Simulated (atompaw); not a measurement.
# LDA (PW92) PAW (atompaw) dataset for Ca, scalar-relativistic all-electron reference.

Input for atompaw 4.2.0.5:

```
Ca 20
LDA-PW scalarrelativistic loggrid 1500 logderivrange -5 5 251
4 4 3 0 0 0
4 0 1.5
4 1 0.5
3 2 0
0 0 0
c
c
v
v
c
v
v
v
2
2.60 1.90 2.30 1.75
n
n
y
0.3
n
custom rrkj gramschmidtortho sinc
bessel
1.85
2.60
2.00
2.60
2.60
2.60
PWSCFOUT
UPFDX 0.0125d0 UPFXMIN -7.d0 UPFZMESH 20.d0
END
```

Command:

```bash
atompaw < Ca.input > Ca.log
```

Resulting log (summary file):

```
Completed calculations for Ca (AE)

 Exchange-correlation type: LDA, Perdew-Wang correlation

 Radial integration grid is logarithmic
 r0 =   4.0659520E-04 h =   8.1319041E-03   n =      1500 rmax =   8.0000000E+01

 Scalar relativistic calculation

 AEatom converged in  41 iterations
   nz     =  20.00
   delta  =       5.696374593804E-17

 All Electron Orbital energies:
  n  l      occupancy      energy
  1  0      2.0000000E+00 -2.8949024E+02
  2  0      2.0000000E+00 -3.0416011E+01
  3  0      2.0000000E+00 -3.4935214E+00
  4  0      1.5000000E+00 -3.1018599E-01
  2  1      6.0000000E+00 -2.4643608E+01
  3  1      6.0000000E+00 -2.1075753E+00
  4  1      5.0000000E-01 -1.2731482E-01
  3  2      0.0000000E+00 -1.9830908E-01

 Total energy
   Total                    :    -1357.29274224300730

 ---
 Completed calculations for Ca (SC)

 Exchange-correlation type: LDA, Perdew-Wang correlation

 Radial integration grid is logarithmic
 r0 =   4.0659520E-04 h =   8.1319041E-03   n =      1500 rmax =   8.0000000E+01

 Scalar relativistic calculation

 SCatom converged in   1 iterations
   nz     =  20.00
   delta  =       2.063538191961E-17

 Valence Electron Orbital energies:
  n  l      occupancy      energy
   3  0      2.0000000E+00 -3.4935214E+00
   4  0      1.5000000E+00 -3.1018599E-01
   3  1      6.0000000E+00 -2.1075753E+00
   4  1      5.0000000E-01 -1.2731482E-01
   3  2      0.0000000E+00 -1.9830908E-01

 Total energy
   Total                    :    -1357.29274224224923
   Valence                  :     -129.93722430507040

 PAW parameters:
       lmax =            2
         rc =    2.6073755610133049
        irc =         1079
   rc_shape =    1.9141532637893863
    rc_vloc =    2.3079170139347265
    rc_core =    1.7503303537956865
   Vloc: truncated form - Vps(r)=A.sin(qr)/r for r<rc
   Projector type: RRKJ pseudization + Gram-Schmidt ortho.
   Sinc^2 compensation charge shape zeroed at   1.9142E+00

 Number of basis functions     6
 No.   n  nodes  l      Energy         Cp coeff         Occ
  1    3    2    0   -0.3493521E+01  0.1000000E+01  0.2000000E+01
  2    4    3    0   -0.3101860E+00  0.8580279E+00  0.1500000E+01
  3    3    1    1   -0.2107575E+01  0.1000000E+01  0.6000000E+01
  4    4    2    1   -0.1273148E+00  0.1011661E+01  0.5000000E+00
  5    3    0    2   -0.1983091E+00  0.1000000E+01  0.0000000E+00
  6  999    1    2    0.3000000E+00  0.8415746E-01  0.0000000E+00

 Eigenvalues of overlap operator (in the basis of projectors):
    1        5.79654412E-03
    2        4.15195486E-01
    3        8.80340360E-01
    4        1.00446218E+01
    5        3.72409940E+01
    6        5.19130121E+02

 Orbital leakage outside PAW augmentation regions
   orb  is_core?  %out_of_sphere
   1 0    T           0.00
   2 0    T           0.00
   3 0    F           0.64
   4 0    F          83.35
   2 1    T           0.00
   3 1    F           2.07
   4 1    F          94.20
   3 2    F          30.23

 Summary of PAW energies
   Total valence energy     :   -129.93597407507437
   Smooth energy            :     36.92755943849215
   One center               :   -166.86353351356652
   Smooth kinetic           :     19.18308109256601
   Vloc energy              :     17.99457002088230
   Smooth exch-corr         :     -8.46009233984710
   One-center xc            :    -60.10282780162521
```

The run took about 12 s on one core of a shared server CPU.
